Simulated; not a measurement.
A set of 12 reactions (ligand exchange), with CCSD(T)/CBS values in kJ/mol:

| reaction | ΔE |
| --- | --- |
| `FB(S)[SiH2][SiH3]` + H₂Te → `[SiH3][SiH2][TeH]` + `FBS` | -80.2 |
| `CO[Si@@H](N)[Si@H](N)F` + `OCF` → `N[SiH](F)OCF` + `CO[SiH2]N` | -126.5 |
| `C[Si](C)(C)OBF` + `CC(=O)O` → `CC(=O)OBF` + `C[Si](C)(C)O` | 44.4 |
| `N[SiH](F)F` + `N[SiH](F)S` → `N[Si@@H](F)S[Si@@H](N)F` + H–F | 83.2 |
| `COB(C)[SeH]` + NH₃ → `COB(C)N` + H₂Se | -29.8 |
| `NB(F)[CH2][GeH3]` + H–F → `NB(F)F` + `[CH3][GeH3]` | -121.8 |
| `C[N]=[Mo]([F])([F])([F])[O]C` + H–F → `C[N]=[Mo]([F])([F])([F])[F]` + CH₃OH | -4.7 |
| `[CH3][GeH2][SeH]` + CH₃NH₂ → `C[NH][GeH2][CH3]` + H₂Se | 60.3 |
| `N[SiH](N)O[SiH3]` + `CC[SeH]` → `CC[Se][SiH3]` + `N[SiH](N)O` | 44.1 |
| `BN` + `C=C=CN` → `BNC=C=C` + NH₃ | -11.2 |
| `C[BH][GeH2][Cl]` + H₂S → `CBS` + `[Cl][GeH3]` | -94.5 |
| `C[SiH2][Se]C` + `BN[SiH3]` → `BN([SiH3])[SiH2]C` + `C[SeH]` | 17.2 |

Program: an electronic-structure code. Geometries: PBE0-D4/def2-TZVP. ΔE: electronic, gas phase. CCSD(T)/CBS adds triple-zeta CCSD(T) − MP2 to the extrapolated MP2 energy (def2 sets, frozen cores). This one scheme is used for every species. DFT in def2-TZVPP. B3LYP here is the variant with VWN-RPA as its local correlation; programs differ in this. Elements past krypton have def2 core potentials. For Ge, Mo, Se, Te outer-core shells are correlated without core-valence functions, which leaves a few kJ/mol of doubt a bond. Scalar relativity is left out up to krypton. Each species was taken in one conformer, which may not be the lowest.

Q: Give the mean, mean absolute and largest difference (level minus CCSD(T)/CBS, kJ/mol) for: PBE-D4, r2SCAN-D4, PBE0-D4, ωB97X-V, PBE, PBE0, B3LYP, MP2/def2-TZVPP, SCS-MP2/def2-TZVPP, CCSD(T)/def2-TZVPP, HF/def2-QZVPP, MP2/def2-QZVPP, HF/CBS(def2), CCSD/CBS(def2). (Best estimate.)

A: the program gave:
```
             level  mean  mean absolute  largest
            PBE-D4   2.1            8.7     30.9
         r2SCAN-D4  -0.7            5.5    -13.8
           PBE0-D4   0.8            7.0     19.5
           ωB97X-V  -1.1            5.6    -17.8
               PBE   1.4            9.3     25.6
              PBE0   0.0            7.6    -16.0
             B3LYP  -1.2            8.9    -19.7
    MP2/def2-TZVPP  -1.3            2.8     -7.3
SCS-MP2/def2-TZVPP  -1.9            4.5    -10.5
CCSD(T)/def2-TZVPP  -0.3            3.2      7.9
     HF/def2-QZVPP  -5.6           17.1    -34.6
    MP2/def2-QZVPP  -1.2            3.4     -9.5
      HF/CBS(def2)  -5.6           17.2    -34.7
    CCSD/CBS(def2)  -0.6            2.6     -5.6
```

The largest T1 diagnostic in the set is 0.021, for `C[N]=[Mo]([F])([F])([F])[O]C` (customary mark 0.02).

CCSD(T)/CBS is a level of theory with its own doubt, and the functionals carry their triple-zeta basis error, so these figures describe this set and don't rank the functionals.

Wall-clock times of runs on species here (2 to 17 atoms): PBE-D4/def2-TZVPP single point (44 runs), 0.2 to 35 s each on 2 to 8 threads, plus one NVIDIA H100 GPU for 6 of the runs; r2SCAN-D4/def2-TZVPP single point (44 runs), 0.45 to 24 s each on 2 to 8 threads, plus one NVIDIA H100 GPU for 6 of the runs; wB97X-V/def2-TZVPP single point (44 runs), 0.4 to 23 s each on 2 to 8 threads, plus one NVIDIA H100 GPU for 6 of the runs; MP2/def2-QZVPP single point (34 runs), 3.1 to 60 s each on 2 to 8 threads, plus one NVIDIA H100 GPU for 8 of the runs; PBE0-D4/def2-TZVP relaxation (44 runs), 0.6 s to 2.1 min each on 2 to 8 threads, plus one NVIDIA H100 GPU for 9 of the runs; PBE0-D4/def2-TZVP vibrational analysis (35 runs), 1.2 s to 3.7 min each on 2 to 8 threads, plus one NVIDIA H100 GPU for 4 of the runs. They ran on various AMD EPYC and Arm Neoverse processors (where recorded). Some hosts and some GPUs were shared, and the program was a development build.
